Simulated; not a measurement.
All-electron atom: Tm V in [Kr] 4d10 4f11 5s1 5p6 5f1 (not the ground configuration). All-electron calculation, Dirac Kohn-Sham, PBEsol, spin-unpolarised, spherical densities, finite nucleus; open shells fill j = l - 1/2 first; Fermi nuclear charge, rms radius 5.2256 fm. Program: a radial shooting solver on a logarithmic mesh with Libxc functionals.

Spin-orbit splittings of the eigenvalues, e(l+1/2) - e(l-1/2), with zeta = 2 splitting/(2l+1) and mean radii in bohr:

| shell | occ. | splitting (eV) | zeta (eV) | <r> j=l-1/2 | <r> j=l+1/2 |
|---|---|---|---|---|---|
| 2p | 6 | 979.5 | 653.0 | 0.07009 | 0.07748 |
| 3p | 6 | 206.8 | 137.8 | 0.2104 | 0.2242 |
| 3d | 10 | 45.20 | 18.08 | 0.1974 | 0.2017 |
| 4p | 6 | 47.02 | 31.34 | 0.5051 | 0.5366 |
| 4d | 10 | 8.613 | 3.445 | 0.5615 | 0.5724 |
| 4f | 11 | 1.367 | 0.3907 | 0.6967 | 0.7059 |
| 5p | 6 | 7.261 | 4.840 | 1.276 | 1.357 |
| 5f | 1 | 0.05507 | 0.01574 | 3.332 | 3.347 |

The run behind this needed 0.23 s (wall time) on one thread of Arm Neoverse N1. The host was shared with other jobs.
